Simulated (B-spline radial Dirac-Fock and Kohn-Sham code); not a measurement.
X-ray scattering factor of Np²⁺

System: the Np²⁺ ion in the configuration 1s2 2s2 2p6 3s2 3p6 3d10 4s2 4p6 4d10 4f14 5s2 5p6 5d10 5f5 6s2 6p6.

Input of the calculation (task.json; shells as n, l, electrons):

```json
{"items": [{
  "Z": 93,
  "q": 2,
  "cfg": [[1, 0, 2], [2, 0, 2], [2, 1, 6], [3, 0, 2], [3, 1, 6], [3, 2, 10], [4, 0, 2], [4, 1, 6], [4, 2, 10], [4, 3, 14], [5, 0, 2], [5, 1, 6], [5, 2, 10], [5, 3, 5], [6, 0, 2], [6, 1, 6]],
  "A": 237,
  "rrms": 5.7436,
  "do": ["scatter"],
  "s": [0.0, 0.05, 0.1, 0.15, 0.2, 0.25, 0.3, 0.35, 0.4, 0.45, 0.5, 0.6, 0.7, 0.8, 0.9, 1.0, 1.1, 1.2, 1.4, 1.6, 1.8, 2.0, 2.5, 3.0, 3.5, 4.0, 5.0, 6.0],
  "pz": [0, 0.1, 0.2, 0.3, 0.4, 0.5, 0.6, 0.8, 1.0, 1.2, 1.4, 1.6, 1.8, 2.0, 2.5, 3.0, 4.0, 5.0, 7.0, 10.0, 15.0, 20.0, 30.0, 40.0, 60.0, 100.0],
  "hv_scatter": [1000, 2000, 8047.8, 10000, 17479.3, 20000, 30000, 1000000]
}]}
```

Run with: `python xray_run.py task.json out`

Model: Dirac-Fock orbitals of the configuration average with a finite nucleus. Program: an atomic code on a B-spline grid. f₀ is the Fourier transform of the spherical electron density, S the Waller-Hartree incoherent function, and s = sin θ/λ. The electron scattering factor follows from the Mott-Bethe formula f_e = 0.023934 Å⁻¹·(Z − f₀)/s².

```
s (Å⁻¹)      f₀       S  f_e (Å)
      0  91.000   0.000        –
   0.05  89.964   1.153   29.062
    0.1  87.106   3.970   14.107
   0.15  83.033   7.265   10.602
    0.2  78.426  10.379    8.720
   0.25  73.811  13.263    7.348
    0.3  69.488  16.004    6.253
   0.35  65.566  18.595    5.360
    0.4  62.040  20.996    4.631
   0.45  58.854  23.208    4.036
    0.5  55.946  25.275    3.547
    0.6  50.776  29.137    2.807
    0.7  46.288  32.738    2.282
    0.8  42.377  36.088    1.893
    0.9  38.965  39.186    1.597
      1  35.967  42.022    1.365
    1.1  33.300  44.577    1.181
    1.2  30.891  46.850    1.032
    1.4  26.669  50.695    0.810
    1.6  23.128  53.934    0.653
    1.8  20.248  56.836    0.537
      2  18.005  59.510    0.449
    2.5  14.505  65.382    0.301
      3  12.441  70.042    0.214
    3.5  10.667  73.512    0.161
      4   9.004  76.102    0.126
      5   6.510  79.781    0.083
      6   5.215  82.334    0.058
```

f₀ starts at the number of electrons, 91, and has fallen to half at s ≈ 0.72 Å⁻¹. The sum of ⟨r²⟩ over the electrons is 57.43 bohr². For an ion f_e diverges as s goes to zero, because of the net charge.
